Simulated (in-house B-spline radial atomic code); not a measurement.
TDHF excitations of Fr⁺

Method: TDHF. Computed with a B-spline radial code for spherical atoms: linear response of the closed shell [Xe] 4f14 5d10 6s2 6p6 with bare exchange (time-dependent Hartree-Fock); scalar-relativistic (spin-free one-electron X2C), finite nucleus, no spin-orbit coupling, no double excitations, S, P, D and F terms only; shells from n = 4 respond. Only terms of natural parity with L up to 3 were computed.

Spin-orbit coupling is strong here, so these LS terms don't match observed levels.

Command:
```bash
python run_td.py task.json out
```
Settings (radii: box in bohr, nucleus in fm):
```
Z                        87
electrons                86
configuration            [Xe] 4f14 5d10 6s2 6p6
hamiltonian              x2c
method                   hf
box_radius               41.61
rms_radius               5.6951
intervals                73
```

Time taken, with all properties: 9.4 s on 1 thread of Arm Neoverse N1 (shared host).

The lowest states, in the order of their Tamm-Dancoff energies; the method's threshold (minus the highest occupied level) is 21.897 eV. Labels give the largest channel, * marks a mixed state, and oscillator strengths are full-response dipole values. Energies in eV:

```json
{"state": "6p → 7s 3P*", "full response": "11.989", "Tamm-Dancoff": "12.053", "oscillator strength": "-"}
{"state": "6p → 7s 1P", "full response": "12.780", "Tamm-Dancoff": "12.794", "oscillator strength": "0.634"}
{"state": "6p → 6d 3P*", "full response": "13.302", "Tamm-Dancoff": "13.340", "oscillator strength": "-"}
{"state": "6p → 6d 3F", "full response": "13.259", "Tamm-Dancoff": "13.432", "oscillator strength": "-"}
{"state": "6p → 6d 1F", "full response": "?", "Tamm-Dancoff": "?", "oscillator strength": "-"}
{"state": "6p → 7p 3S", "full response": "14.494", "Tamm-Dancoff": "14.526", "oscillator strength": "-"}
{"state": "6p → 7p 3D", "full response": "15.068", "Tamm-Dancoff": "15.089", "oscillator strength": "-"}
{"state": "6p → 7p 1D", "full response": "15.264", "Tamm-Dancoff": "15.271", "oscillator strength": "-"}
{"state": "6p → 7p 1S", "full response": "?", "Tamm-Dancoff": "?", "oscillator strength": "-"}
{"state": "6p → 6d 1P", "full response": "15.694", "Tamm-Dancoff": "15.912", "oscillator strength": "2.82"}
```

(1) Where does 6p → 6d 1F lie?

(2) Where does 6p → 7p 1S lie?

(3) How large is the singlet-triplet splitting of 6p → 7s (P terms) in Tamm-Dancoff?

(4) What polarisabilities and dispersion coefficient does the method give?

Results:

(1) At 14.277 eV in full response, 14.311 eV in Tamm-Dancoff.

(2) At 15.731 eV in full response, 15.801 eV in Tamm-Dancoff.

(3) 0.741 eV, from the unrounded values.

(4) Dipole 19.57 bohr³, quadrupole 116.6 bohr⁵, C6 201 hartree·bohr⁶ for two such species.
